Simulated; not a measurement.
Calculated with an electronic-structure code (gas phase, PBE0-D4/def2-TZVP geometries, no zero-point term in ΔE). CCSD(T)/CBS is the MP2 limit (def2-TZVPP, def2-QZVPP) plus CCSD(T) − MP2 in def2-TZVPP, frozen cores. Functionals use def2-TZVPP. For Ge outer-core shells are correlated without core-valence functions, which leaves a few kJ/mol of doubt a bond. Scalar relativity is left out up to krypton. One conformer a species, not always the lowest.

`C[CH]1[GeH2][B]1F` + `C#C[SiH](O)F` → `C#C[SiH](F)OC` + `F[B]1[CH2][GeH2]1`  (substitution at a C–C bond)

`C[CH]1[GeH2][B]1F`:

Z-matrix (Å, degrees):
```
C
C 1 1.506
H 1 1.095 2 110.5
H 1 1.091 2 111.6 3 119.4
H 1 1.093 2 111.7 3 -119.5
Ge 2 2.202 1 136.5 3 178.3
B 2 1.487 1 125.9 3 -97.0
H 2 1.091 1 114.5 3 64.3
H 6 1.531 2 101.5 1 -113.2
H 6 1.540 2 121.6 1 9.3
F 7 1.320 2 133.7 1 12.9
```

`C#C[SiH](O)F`:

Cartesian coordinates in Å:
```
C 0.323 -1.927 0.892
C 0.293 -0.806 0.447
Si 0.222 0.897 -0.188
O -1.279 1.268 -0.689
F 1.259 0.980 -1.392
H 0.354 -2.918 1.284
H 0.606 1.895 0.820
H -1.779 0.610 -1.174
```

`C#C[SiH](F)OC`:

Cartesian coordinates in Å:
```
C -0.972 -0.433 2.391
C -0.645 0.237 1.444
Si -0.102 1.257 0.036
F -1.417 1.659 -0.767
O 0.922 0.430 -0.904
C 0.750 -0.892 -1.375
H -1.266 -1.024 3.229
H 0.581 2.488 0.457
H 0.397 -1.554 -0.579
H 0.036 -0.917 -2.203
H 1.716 -1.251 -1.730
```

`F[B]1[CH2][GeH2]1`:

Cartesian coordinates in Å:
```
F 0.757 -2.040 1.057
B 0.163 -1.110 0.343
C -0.782 0.008 0.627
Ge 0.685 0.353 -0.904
H -1.609 0.203 -0.053
H -0.943 0.426 1.619
H -0.154 0.885 -2.067
H 1.882 1.275 -0.623
```

```
        level  ΔE (kJ/mol)
   r2SCAN0-D4         53.2
       revPBE         54.5
    CAM-B3LYP         46.5
MP2/CBS(def2)         62.1
```

(1) What does CCSD(T)/CBS give? (An estimate is asked.)

(2) What do rigid-rotor, harmonic-oscillator terms from PBE0-D4/def2-TZVP frequencies (298.15 K, 1 bar) make of the CCSD(T)/CBS value? (Best estimate.)

Largest T1 diagnostic among the species: 0.013.

Answers

(1) The calculation gave: +55.6 kJ/mol. The listed levels differ from it by -2.4, -1.1, -9.1, 6.5 kJ/mol.

(2) The calculation gave: ΔZPE = -0.2 kJ/mol, ΔH = +55.5 kJ/mol, ΔS = 5 J/(mol·K), ΔG = +53.9 kJ/mol.

In def2-TZVPP, CCSD(T) changes the Hartree–Fock value by +14.3 kJ/mol (the triples alone add +2.1 kJ/mol) and MP2 changes it by +20.8 kJ/mol. Leaving LDA and LC-ωPBE aside and taking each functional with its dispersion term where it has one, the values, not all of them listed here, spread over 9.6 kJ/mol, from CAM-B3LYP-D4 to PBE-QIDH. At CCSD(T), def2-SVP lies −7.1 kJ/mol from the extrapolated value and def2-TZVPP −2.0 kJ/mol.

CCSD(T)/CBS has its own doubt, a few kJ/mol and more with outer-core shells, so smaller differences from it don't rank the levels.

Wall-clock times of runs on species here (8 to 11 atoms): LC-wPBE/def2-TZVPP single point (4 runs), 1.4 to 3.4 s each; CAM-B3LYP-D4/def2-TZVPP single point (4 runs), 1.8 to 4.5 s each; CCSD(T)/def2-SVP single point (4 runs), 4 to 8 s each; r2SCAN0-D4/def2-TZVPP single point (4 runs), 2.3 to 7 s each; PBE0-D4/def2-TZVP relaxation (4 runs), 17 s to 1.8 min each; PBE0-D4/def2-TZVP vibrational analysis (4 runs), 78 s to 3.2 min each. They ran on 2 to 4 threads of various AMD EPYC and Arm Neoverse processors. The hosts were shared with other jobs. The program was a development build.
